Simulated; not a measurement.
Starting geometry of a relaxation: C3H4O, drawn as C[C@H]1[C]O1.

```xyz
8

C     -0.8487    -0.0509     0.0600
O      1.3816    -0.7191    -0.6103
C      1.5548    -0.4717     0.7678
C      0.6225     0.3253    -0.0552
H     -1.3329     0.5980     0.8189
H     -1.3456     0.1117    -0.9189
H     -0.9826    -1.1141     0.3573
H      0.9508     1.3208    -0.4197
```
Charge 0, spin multiplicity 1.

Q: Where does a relaxation with PBE0-D3(BJ)/def2-TZVP, restricted take it?

A: After 11 energy evaluations the energy has fallen by 0.413 eV and the intended bonds are there. The end point (C1): minimum.

Final geometry:
Distances (Å): C1–C4 1.490, C1–H5 1.093, C1–H6 1.093, C1–H7 1.091, O2–C3 1.283, O2–C4 1.466, C3–C4 1.494, C4–H8 1.085; angles (°): C4–C1–H5 109.2, C4–C1–H6 111.8, C4–C1–H7 111.2, H5–C1–H6 108.0, H5–C1–H7 108.1, H6–C1–H7 108.5, C3–O2–C4 65.4, O2–C3–C4 63.2, C1–C4–O2 116.4, C1–C4–C3 121.7, C1–C4–H8 118.5, O2–C4–C3 51.4, O2–C4–H8 111.8, C3–C4–H8 117.6.

Another start of this set ends 2.54 eV lower at this level (CC=C=O; Cs). Bonds are judged by distance (1.2 times the sum of covalent radii, 1.32 for bridging hydrogen, 1.5 where pieces are held stiffly; atoms across a flat four-ring of two O, N, S or halogen bridges, and doubly bridged s-block atoms, are not joined).
